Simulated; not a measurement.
Reactions of `[NH]=[Ta]([NH2])([F])[Cl]`.

Calculated with an electronic-structure code (gas phase, PBE0-D4/def2-TZVP geometries, no zero-point term in ΔE). CCSD(T)/CBS is the MP2 limit (def2-TZVPP, def2-QZVPP) plus CCSD(T) − MP2 in def2-TZVPP, frozen cores. This one scheme is used for every species. DFT in def2-TZVPP. def2 core potentials past Kr. For Ta outer-core shells are correlated without core-valence functions, which leaves a few kJ/mol of doubt a bond. One conformer a species, not always the lowest.

| reaction | CCSD(T)/CBS(def2) (kJ/mol) |
| --- | --- |
| `[NH]=[Ta]([NH2])([F])[Cl]` + H₂O → `[NH]=[Ta]([NH2])([OH])[Cl]` + H–F | 30 |
| `[NH]=[Ta]([NH2])([F])[Cl]` + H₂O → `[NH]=[Ta]([NH2])([OH])[F]` + HCl | ? |
| `[NH]=[Ta]([NH2])([F])[Cl]` + NH₃ → `[NH]=[Ta]([NH2])([NH2])[F]` + HCl | 81 |
| `[NH]=[Ta]([NH2])([F])[Cl]` + HCl → `[NH]=[Ta]([NH2])([Cl])[Cl]` + H–F | -2 |
| `[NH]=[Ta]([NH2])([F])[Cl]` + NH₃ → `[NH]=[Ta]([NH2])([NH2])[Cl]` + H–F | 77 |
| `[NH]=[Ta]([NH2])([F])[Cl]` + H–F → `[NH]=[Ta]([NH2])([F])[F]` + HCl | ? |
| `[NH]=[Ta]([NH2])([F])[Cl]` + `CNC` → `C[N](C)[Ta](=[NH])([F])[Cl]` + NH₃ | -23 |

Question: Fill in the missing values. (Best estimate.)

Answer: The calculation gave: `[NH]=[Ta]([NH2])([F])[Cl]` + H₂O → `[NH]=[Ta]([NH2])([OH])[F]` + HCl: +32.5 kJ/mol; `[NH]=[Ta]([NH2])([F])[Cl]` + H–F → `[NH]=[Ta]([NH2])([F])[F]` + HCl: +1.3 kJ/mol.

Largest T1 diagnostic: 0.018, for `[NH]=[Ta]([NH2])([F])[F]`.

Wall-clock times of runs on species here (2 to 14 atoms): CCSD(T)/def2-QZVPP single point (4 runs), 0.75 to 10 s each on 2 threads; CCSD(T)/def2-TZVPP single point (13 runs), 0.25 s to 6.9 min each on 2 to 4 threads, plus one NVIDIA H100 GPU for one of the runs. They ran on various AMD EPYC, Arm Neoverse and Intel Xeon processors (where recorded). Some hosts and some GPUs were shared with other jobs. The program was a development build.
